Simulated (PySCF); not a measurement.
Exact simulation of a proton spin system

Molecule: `N#Cc1cccoc1=O`, C₆H₃NO₂.

Bonds (- single, = double, # triple, : aromatic): N1#C2 1.145 Å, C2-C3 1.413 Å, C3=C4 1.365 Å, C4-C5 1.416 Å, C5=C6 1.353 Å, C6-O7 1.326 Å, O7-C8 1.386 Å, C8=O9 1.198 Å, C8-C3 1.464 Å. C4 carries H10; C5 carries H11; C6 carries H12.

- PBE0/pcSseg-1 with gauge-including orbitals
- coordinates at the GFN2-xTB level
- spin–spin couplings from B3LYP/pcJ-1 (without the spin–dipole term)
- run in PySCF
- in vacuum, a single conformation, no relativistic terms

Referencing at the same level of theory: ¹H (31.72 ppm) against TMS.

The 3-spin Hamiltonian (Zeeman plus full scalar coupling among like nuclei) was diagonalised exactly; lines are Lorentzian, 0.4 Hz wide, and the maxima above 3 % are listed with the tallest set to 100.

Peak list at 500 MHz for the spins H10/H11/H12:
```tsv
Hz	ppm	height
3949.1	7.898	66
3947.2	7.894	98
3943.0	7.886	70
3941.1	7.882	100
3939.7	7.879	99
3937.8	7.876	66
3932.1	7.864	98
3930.2	7.860	69
3151.9	6.304	83
3145.8	6.292	83
3144.2	6.288	82
3138.1	6.276	80
```

Problem. Extract the chemical shifts and coupling constants behind this pattern (give the signs of the calculation).

Solution. 
Shifts (ppm): H10 7.87, H11 6.29, H12 7.89.
Couplings (Hz): H10–H11: 7.7; H10–H12: 1.9; H11–H12: 6.1.
These are the parameters used. A line list fixes at most the relative signs, and those only where coupling is strong; other parameter sets or atom labellings may fit too, and couplings well below the line width leave little trace.

Unscaled 3J(H,H) at this level run about 10 % above measured values.

Wall time of the runs with 12 atoms in the input: PBE0/pcSseg-1 NMR shielding, 20 s; B3LYP/pcJ-1 indirect spin-spin coupling, 25 s. They ran on one thread (processor not recorded). Each time covers all that its run computed.
